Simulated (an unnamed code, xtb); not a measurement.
# Relative energy of two isomers of C4H6BNO3

We compare I, `O=CN[B@H-]1OC=CC=[O+]1`, a singlet, with II, `NC(=O)C1=CCOBO1`, a singlet. Both are isolated molecules in the gas phase, relaxed with B3LYP-D3(BJ)/def2-SVP; each stands in its lowest conformer found.

Task: Which of the two would you expect CCSD(T)/def2-SVP + ΔMP2/def2-TZVPP electronic energies to favour?

Result: Structure II; the calculation gives E(II) − E(I) = −9.1 kcal/mol.

Level by level:

```
                             level               geometry  E(II) − E(I) (kcal/mol)  departure from the last row (kcal/mol)  job, with rough time for the two
                          GFN2-xTB               GFN2-xTB                     −17.7                                    −8.6                      optimisation
                         HF/STO-3G               GFN2-xTB                     −20.9                                   −11.8              single point, 0.68 s
                r2SCAN-D4/def2-SVP               GFN2-xTB                      −6.1                                    +3.1               single point, 3.6 s
             B3LYP-D3(BJ)/def2-SVP  B3LYP-D3(BJ)/def2-SVP                      −5.6                                    +3.5                optimisation, 37 s
                       HF/def2-SVP  B3LYP-D3(BJ)/def2-SVP                     −12.3                                    −3.2           part of the CCSD(T) run
                      MP2/def2-SVP  B3LYP-D3(BJ)/def2-SVP                      −8.8                                    +0.4           part of the CCSD(T) run
                  CCSD(T)/def2-SVP  B3LYP-D3(BJ)/def2-SVP                      −8.5                                    +0.6                      single point
CCSD(T)/def2-SVP + ΔMP2/def2-TZVPP  B3LYP-D3(BJ)/def2-SVP                      −9.1                                                        single point, 82 s
```

As drawn, II has 1 C–C, 1 C–O, 1 N–H in place of 1 C=O, 1 B–N, 1 C–H.

None of the levels shown reverses the order. The largest departure from CCSD(T)/def2-SVP + ΔMP2/def2-TZVPP is that of HF/STO-3G, 11.8 kcal/mol. The last row adds to CCSD(T) the change of the MP2 difference between the two basis sets, here −0.6 kcal/mol.

With thermal terms from frequencies at re-optimised GFN2-xTB minima (ideal gas, soft modes damped towards free rotors, one conformer each, 298.15 K, 1 atm): the zero-point term adds +0.6 kcal/mol; ΔH is −8.5 and ΔG −8.6 kcal/mol.

The correlated steps freeze 9 core orbitals. Mirror images aren't counted in ΔG. Run with the unnamed code, xtb 6.7.1; the last row on 4 threads of Intel(R) Xeon(R) Platinum 8488C (Sapphire Rapids) on a shared host.
